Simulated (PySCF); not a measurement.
carbon tetrabromide (CBr$_{4}$), singlet, at a GFN2-xTB geometry; CAMB3LYP/STO-3G in PySCF.

This input is right and runs as meant.

Input for PySCF:
```python
from pyscf import gto, scf, dft

mol = gto.M(
    atom='''
Br    1.889857   -0.406574   -0.169429
C    -0.000000    0.000000    0.000000
Br   -0.297246    1.874345   -0.405025
Br   -0.581087   -0.369803    1.814153
Br   -1.011524   -1.097968   -1.239699
''',
    basis='sto-3g',
    charge=0,
    spin=0,
    verbose=4,
)

mf = dft.RKS(mol)
mf.xc = 'camb3lyp'
mf.kernel()
mf.analyze()
```

It converges to -10221.90872 Eh.

Edit:
```diff
 mf.xc = 'camb3lyp'
+mf.grids.level = 0
 mf.kernel()
```

**Question.** What happens when this is run?

**Answer.** grids.level = 0 is too coarse. The run ends without an error, but with the wrong result: -10221.91730 Eh against -10221.90872 Eh for the correct input (-5.39 kcal/mol). Signs: electrons on the grid 146.001 in place of 146.000.

Edit:
```diff
     atom='''
-Br    1.889857   -0.406574   -0.169429
-C    -0.000000    0.000000    0.000000
-Br   -0.297246    1.874345   -0.405025
-Br   -0.581087   -0.369803    1.814153
-Br   -1.011524   -1.097968   -1.239699
+Br    1.88985705   -0.40657397   -0.16942869
+C    -0,00000000    0.00000000    0.00000000
+Br   -0.29724605    1.87434458   -0.40502511
+Br   -0.58108731   -0.36980271    1.81415315
+Br   -1.01152370   -1.09796790   -1.23969935
 ''',
```

**Question.** What happens when this is run?

**Answer.** A coordinate of atom 2 has a decimal comma. PySCF reads the comma as a separator and takes the first three numbers as x, y and z, with no error. This atom sits at the origin, so all three are still zero and the energy is the same as for the correct input, -10221.90872 Eh. On a non-zero coordinate the same slip would misplace the atom.

Edit:
```diff
 mf.xc = 'camb3lyp'
+mf.max_cycles = 200
+mf.conv_tol = 1e-2
 mf.kernel()
```

**Question.** Predict the outcome of the edited job.

**Answer.** mf.max_cycles is no attribute (max_cycle is), and conv_tol is loose. The program accepts it and gives the same energy as the correct input, -10221.90872 Eh, so here the slip does no harm.

Edit:
```diff
     charge=0,
-    spin=0,
+    spin=1,
 )
```

**Question.** What happens when this is run?

**Answer.** spin was given the multiplicity 2S+1, but PySCF reads 2S. The program stops before any SCF cycle: `RuntimeError: Electron number 146 and spin 1 are not consistent`.
